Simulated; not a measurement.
Start from `C[O][GeH]([OH])[F]` and change one atom or group to get `C[O][GeH]([F])[F]`.

PBE0-D4/def2-TZVP geometries, multiplicity 1. Each molecule was computed in one conformer, which needn't be the lowest.

Scalar relativity is left out up to krypton.

| property | `C[O][GeH]([OH])[F]` |
| --- | --- |
| size of the dipole moment (PBE/def2-TZVPP) / D | 0.72 |
| HOMO–LUMO gap (ωB97M-V/def2-TZVPP) / eV | 12.91 |
| HOMO energy (PBE0/def2-TZVPP) / eV | -8.51 |
| size of the dipole moment (B3LYP/def2-TZVPP) / D | 0.72 |
| HOMO–LUMO gap (PBE/def2-TZVPP) / eV | 6.09 |
| LUMO energy (ωB97M-V/def2-TZVPP) / eV | 1.96 |

Problem. What does the change do to each property? (Best estimate.)

Solution. The program gave:
| property | `C[O][GeH]([F])[F]` | shift |
| --- | --- | --- |
| size of the dipole moment (PBE/def2-TZVPP) / D | 1.41 | 0.69 |
| HOMO–LUMO gap (ωB97M-V/def2-TZVPP) / eV | 13.35 | 0.44 |
| HOMO energy (PBE0/def2-TZVPP) / eV | -8.84 | -0.33 |
| size of the dipole moment (B3LYP/def2-TZVPP) / D | 1.48 | 0.76 |
| HOMO–LUMO gap (PBE/def2-TZVPP) / eV | 6.17 | 0.08 |
| LUMO energy (ωB97M-V/def2-TZVPP) / eV | 2.08 | 0.12 |

With PBE0 the HOMO falls by 0.33 eV and the LUMO falls by 0.14 eV, so the gap widens by about 0.19 eV. PBE moves the HOMO by -0.31 eV and ωB97M-V by -0.33 eV. Dipoles are sizes alone; their direction can turn.

B3LYP here is the variant with VWN-RPA as its local correlation; programs differ in this.

Positive LUMOs are unbound, so they and the gaps depend on the basis.

Wall times of runs on species here (9 to 10 atoms): PBE0-D4/def2-TZVPP single point (2 runs), 4 to 4.4 s each on 2 to 4 threads; B97M-V/def2-TZVPP single point, 15 s on 4 threads; PBE0-D4/def2-TZVP relaxation (2 runs), 46 to 52 s each on 2 to 4 threads, plus one NVIDIA H100 GPU for one of the runs; PBE0-D4/def2-TZVP vibrational analysis, 3.4 min on 4 threads. They ran on AMD EPYC 7R13 or Arm Neoverse N1. The hosts and some GPUs were shared, and the program was a development build.
